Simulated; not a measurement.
All-electron atom: the nobelium ion No+ in [Rn] 5f14 7s1 (the NIST ground configuration). Method: scalar-relativistic Kohn-Sham, LDA (Slater exchange, Perdew-Wang correlation), spin-polarised, spherical densities, point nucleus; open shells are filled with parallel spins first (spin-orbit coupling, left out, can overturn this in heavy ions); hard spherical wall at 2.5 bohr; computed with a radial shooting solver on a logarithmic mesh with Libxc functionals.

Radial electron density D(r) = 4 pi r^2 rho(r):

r (bohr)  D(r) (e/bohr)  spin D(r)
0.001655          67.66     0.0129
0.002173          87.14     0.0159
0.002852          108.5     0.0185
0.003744          129.2     0.0198
0.004914          145.5     0.0187
0.00645           153.2     0.0143
0.008466          149.8    0.00717
0.01111           138.8   0.000615
0.01447           131.8    0.00113
0.01899           142.8     0.0142
0.02493           174.8     0.0344
0.03272           204.2     0.0394
0.04295           198.9     0.0146
0.05638           169.5   0.000401
0.074             171.4     0.0478
0.09713           201.5     0.0725
0.1265            182.4    0.00264
0.166             135.1     0.0476
0.2179            146.1      0.133
0.286             140.7   -0.00232
0.3754            79.96      0.188
0.4928            55.67      0.197
0.6468            53.24   -0.00715
0.849             37.74      0.581
1.105             24.31      0.292
1.451             14.52      0.204
1.905             6.071       1.21

D(r) has 5 maxima, at r = 0.00677, 0.0363, 0.104, 0.248, 0.556 bohr, and minima at 0.0145, 0.0641, 0.178, 0.505 bohr, inside which lie 1.80, 10.68, 30.25, 63.70 electrons.

The calculation behind this needed 0.48 s of wall time on one thread (processor not recorded).
